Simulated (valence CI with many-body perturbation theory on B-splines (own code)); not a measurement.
**Fm79+: one-electron terms**

Computed by valence CI with perturbative core correlation (CI+MBPT): three valence electrons over a frozen Dirac-Fock core [Ar], a basis of 7 s, 7 p, 8 d, 6 f, 4 g, 1 h functions for each j, with the one-electron correlation potential Σ1 (screened to all orders), the two-electron term Σ2, the three-electron term Σ3, Breit, model QED; selected single and double excitations, second order for the rest, scaled by the run's own slope (own B-spline code, finite nucleus).

No measured spectrum was set against this ion. As an estimate, large intervals hold to a few tenths of a per cent, small ones and those within an open d or f shell to about a per cent. Excitations out of the core, of the other parity, are not computed and may begin above about 350 eV (a cautious bound); beyond it only levels of the ground parity were kept, without lifetimes. Only levels of the ground parity were solved; by the run's estimate the other parity begins above the list, which can be wrong where configurations are misplaced.

These are the spectroscopic orbitals of the CI (the correlating ones are not listed), shaped by the core and the other valence electrons. h is the expectation value of the core's Dirac-Fock operator, without the valence repulsion; Σ1 is computed up to l = 3 at one energy for each symmetry, that of its lowest orbital but kept below the first core excitation, so for empty shells it is not the orbital's own correlation shift; Breit and QED include the response of the core.

| Orbital | h (hartree) | Σ1 (cm⁻¹) | Breit (cm⁻¹) | QED (cm⁻¹) | ⟨r⟩ (bohr) |
| --- | --- | --- | --- | --- | --- |
| 4s1/2 | -260.56 | -10142 | 58501 | 46331 | 0.2389 |
| 5s1/2 | -159.69 | -3828 | 27507 | 22533 | 0.3901 |
| 6s1/2 | -107.78 | -1910 | 14858 | 12539 | 0.5791 |
| 4p1/2 | -255.34 | -12421 | 93178 | 8138 | 0.2321 |
| 5p1/2 | -157.11 | -4524 | 44762 | 4007 | 0.3849 |
| 6p1/2 | -106.33 | -2249 | 24081 | 2245 | 0.5755 |
| 4p3/2 | -233.02 | -10312 | 43682 | 9477 | 0.2562 |
| 5p3/2 | -146.17 | -4042 | 21726 | 4783 | 0.4149 |
| 6p3/2 | -100.17 | -2061 | 14190 | 2724 | 0.6117 |
| 3d3/2 | -415.05 | -24215 | 101812 | -4924 | 0.1126 |
| 4d3/2 | -226.45 | -12606 | 40034 | -1164 | 0.2382 |
| 5d3/2 | -142.99 | -4931 | 19751 | -463 | 0.4000 |
| 3d5/2 | -403.39 | -18575 | 55338 | 815 | 0.1176 |
| 4d5/2 | -221.82 | -11086 | 21846 | 936 | 0.2443 |
| 5d5/2 | -140.66 | -4220 | 10734 | 573 | 0.4075 |
| 4f5/2 | -216.27 | -31150 | 8113 | -1576 | 0.2132 |
| 5f5/2 | -138.08 | -11748 | 3552 | -738 | 0.3787 |
| 4f7/2 | -214.45 | -21093 | 2081 | -463 | 0.2162 |
| 5f7/2 | -137.12 | -8094 | 1157 | -173 | 0.3822 |
| 5g7/2 | -135.64 |  | 822 | -271 | 0.3379 |
| 5g9/2 | -135.15 |  | 54.2 | 23.7 | 0.3399 |

Among the shells of the start configuration 3d3, Σ1 is largest in size for 3d3/2, where it is 0.027 % of h.

Lowest root of each symmetry, sizes in configuration state functions:

```tsv
J	Parity	Roots	Reference	Variational	Second order	Change by selected CI (cm⁻¹)	Change by second order (cm⁻¹)
1/2	even	2	54	2135	232	-7677	0
3/2	even	5	90	3926	2390	-8146	0
5/2	even	5	102	4754	349	-5885	0
7/2	even	3	89	4582	451	-6760	0
9/2	even	3	68	3883	395	-6343	0
11/2	even	1	37	2627	525	-6139	-1
```

The calculation behind this took 13 s (wall time) on one thread of Intel Xeon at 2.3 GHz. The host was shared with other jobs, which can slow a run.
